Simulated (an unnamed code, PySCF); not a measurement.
Process, species as SMILES: C[SiH2]O[SiH3] -> C[SiH]O[SiH3] + H atom (the H-Si bond at the site shown breaks; other sites are not compared here)
Structures are relaxed separately at B3LYP-D3(BJ)/def2-TZVP in the unnamed code, one conformer each, not searched for the lowest. Frequencies are from the unnamed code or PySCF.

Quantity: bond dissociation energy (enthalpy at 298 K, with B3LYP-D3(BJ) rigid-rotor harmonic-oscillator terms), in kcal/mol. Cores are frozen in the correlated levels unless marked. Open shells are spin-unrestricted. Spin-orbit coupling is left out. Non-relativistic. Basis-set limits of correlation are two-point, X^-3; Hartree-Fock from the larger set.

CCSD(T)/CBS(cc-pV(T+d)Z,cc-pV(Q+d)Z) (unnamed code) gives 94.6 kcal/mol.

Task: Another calculation gave 91.6 kcal/mol. Which level was it?
(A) SVWN5/def2-TZVPD (unnamed code)
(B) PBE/def2-TZVPD (unnamed code)
(C) B3LYP/def2-TZVPD (unnamed code)

Result: C, B3LYP/def2-TZVPD (unnamed code). The others give 86.8 (PBE), 96.2 (SVWN5) kcal/mol.
